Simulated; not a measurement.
Calculated with an electronic-structure code (gas phase, PBE0-D4/def2-TZVP geometries, no zero-point term in ΔE). CCSD(T)/CBS is the MP2 limit (def2-TZVPP, def2-QZVPP) plus CCSD(T) − MP2 in def2-TZVPP, frozen cores. DFT in def2-TZVPP. B3LYP here is the variant with VWN-RPA as its local correlation; programs differ in this. Each species was taken in one conformer, which may not be the lowest. Close contacts that the SMILES don't draw, and that count in the energies: H···Si 1.63 Å in `O[SiH]1[SiH2]C1(F)F`.

Consider the isomerisation: `OC1[SiH2][Si]1(F)F` → `O[SiH]1[SiH2]C1(F)F`.

```
             level  ΔE (kJ/mol)  difference from CCSD(T)/CBS
            PBE-D4        253.3                        -30.4
         r2SCAN-D4        273.7                        -10.0
           PBE0-D4        268.3                        -15.4
           ωB97X-V        274.8                         -8.9
           ωB97M-V        260.7                        -23.0
            B2PLYP        279.5                         -4.2
            r2SCAN        274.1                         -9.6
              PBE0        269.8                        -13.9
             B3LYP        269.5                        -14.2
     HF/def2-TZVPP        296.9                         13.2
    MP2/def2-TZVPP        297.1                         13.4
SCS-MP2/def2-TZVPP        292.0                          8.3
CCSD(T)/def2-TZVPP        279.0                         -4.7
    MP2/def2-QZVPP        300.9                         17.2
      HF/CBS(def2)        300.7                         17.0
     MP2/CBS(def2)        301.8                         18.1
       CCSD(T)/CBS        283.7                            0
```

Largest T1 diagnostic among the species: 0.015.

The D4 term adds −3.2 kJ/mol with B3LYP and −1.5 kJ/mol with PBE0; it sums over pairs of atoms, weighted by their polarisabilities, and B3LYP, whose exchange is more repulsive, gets the larger term. From PBE to PBE0 (25 % exact exchange), in def2-TZVPP and without D4, ΔE moves by +14.5 kJ/mol.

CCSD(T)/CBS has its own doubt, a few kJ/mol and more with outer-core shells, so smaller differences from it don't rank the levels.

Wall times of runs on species here (10 atoms): PBE-D4/def2-TZVPP single point (2 runs), 1.6 to 2.3 s each; PBE0-D4/def2-TZVPP single point (2 runs), 2 to 3.2 s each; wB97X-V/def2-TZVPP single point (2 runs), 4.4 to 8 s each; wB97M-V/def2-TZVPP single point (2 runs), 6.5 to 12 s each; PBE0-D4/def2-TZVP relaxation (2 runs), 28 to 33 s each; CCSD(T)/def2-TZVPP single point (2 runs), 1.7 to 3.9 min each. They ran on 4 threads of AMD EPYC 9R45 or Arm Neoverse V2. The hosts were shared with other jobs. The program was a development build.
